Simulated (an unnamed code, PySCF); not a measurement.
Gas-phase reaction (SMILES): FB(Br)Br + [H][H] (H2) → BrBBr [dibromoborane] + F (HF); hydrogen cleaves one B-F bond, a model of a ligand-exchange step.

Geometries: B3LYP-D3(BJ)/def2-TZVP minima from the unnamed code. Valence correlation only, unless marked. No spin-orbit coupling. The frozen core is the preceding noble-gas configuration, with the filled d and f shells of earlier blocks. Non-relativistic. Basis-set limits of correlation are two-point, X^-3; Hartree-Fock from the larger set. Thermal terms are rigid-rotor harmonic-oscillator values from B3LYP-D3(BJ) frequencies (unnamed code or PySCF) at 298.15 K and 1 atm. 1 Eh = 627.5095 kcal/mol.

| species | E, CCSD(T)/CBS(aug-cc-pVTZ,aug-cc-pVQZ) (unnamed code) (Eh) | E, PBE-D3(BJ)/def2-TZVPD (unnamed code + dftd3) (Eh) | H - E (Eh) | G - E (Eh) |
|---|---|---|---|---|
| FB(Br)Br | -5270.07440 | -5272.28690 | 0.01343 | -0.02189 |
| [H][H] (H2) | -1.17444 | -1.16598 | 0.01336 | -0.00144 |
| BrBBr | -5170.81651 | -5173.01683 | 0.01851 | -0.01457 |
| F (HF) | -100.39216 | -100.39533 | 0.01259 | -0.00713 |

Q: Work out ΔE and ΔH, ΔG, ΔS and the equilibrium constant at 298.15 K at the first level, then ΔH at the second.

A: 
1. ΔE = [(-5170.81651) + (-100.39216)] - [(-5270.07440) + (-1.17444)] = 0.04017 Eh = 25.2 kcal/mol at CCSD(T)/CBS(aug-cc-pVTZ,aug-cc-pVQZ).
2. The terms H - E add up to 0.00431 Eh, so ΔH = (0.04017 + (0.00431))×627.5095 = 27.9 kcal/mol.
3. The terms G - E add up to 0.00163 Eh, so ΔG = 26.2 kcal/mol, and ΔS = (0.00431 - (0.00163))×627509.5/298.15 = 5.6 cal/(mol K).
4. log10 K = -ΔG/(RT ln 10) = -19.2, with RT ln 10 = 1.3642 kcal/mol.
5. At PBE-D3(BJ)/def2-TZVPD the same steps give ΔE = 25.6 and ΔH = 28.3 kcal/mol, a shift of +0.4 from the first level.
6. These values are not checked against measurement here, since the tables used lack a sound gas-phase enthalpy of formation for at least one species.
